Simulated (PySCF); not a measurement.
Highest occupied level (eV) of eight silicon and germanium compounds: PBE beside ωB97X, computed with PySCF for isolated molecules in the bases named; differences from unrounded values. The eight are the first of their class met in an unordered collection, after screening for sound electronic states; none was chosen by its value. Each molecule has one DFT geometry for both levels.

```tsv
molecule	basis	ωB97X	PBE	difference
CH2ClFO2Si, SMILES O=CO[Si@@H](F)Cl	def2-TZVP	-11.30	-7.14	4.16
FH5O3Si2, SMILES O[Si](O)(O)[SiH2]F	def2-TZVP	-10.49	-6.80	3.69
B(Me)2(SiH3) (C2H9BSi), SMILES CB(C)[SiH3]	def2-TZVP	-9.95	-6.41	3.54
Se(Br)(SiH3) (BrH₃SeSi), SMILES [SiH3][Se]Br	def2-TZVPD	-9.27	-5.88	3.39
C3H6F2Si, SMILES C/C=C(\F)[SiH2]F	def2-TZVP	-9.83	-6.29	3.54
Si(H)(SH)3 (H₄S₃Si), SMILES S[SiH](S)S	def2-TZVP	-9.91	-6.33	3.57
C2H5ClFNSi, SMILES Cl[Si@@H](F)/C=N/C	def2-TZVP	-10.12	-6.20	3.92
C2H5FSi2, SMILES C#C[Si@@H](F)[SiH3]	def2-TZVP	-10.37	-6.92	3.45
```

PBE lies below ωB97X in 0 and above it in 8 of the eight; the mean signed difference is 3.66 and the largest 4.16 eV.
